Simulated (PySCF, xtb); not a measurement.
In(Cl)2(OH)(SH2) (Cl2H3InOS), SMILES S.[OH][In]([Cl])[Cl] (of its parts, which are bonded in the computed structure), neutral, multiplicity 1.

GFN2-xTB (xtb) at its own geometry gives an orbital gap of 3.68 eV and a dipole moment of 2.65 D.

Geometry: B3LYP-D3(BJ)/def2-SVP. The structure was generated by enumeration; whether it is a known compound was not checked. The def2 effective core potentials stand for the cores of In; spin–orbit coupling is left out. One conformer was computed; it need not be the lowest.

Problem. What does ωB97X/def2-TZVP (PySCF) give? (Estimate from the structure and the level; the computed values follow.)

Solution. gap 11.06 eV (levels -11.20 and -0.14 eV), dipole 3.27 D.
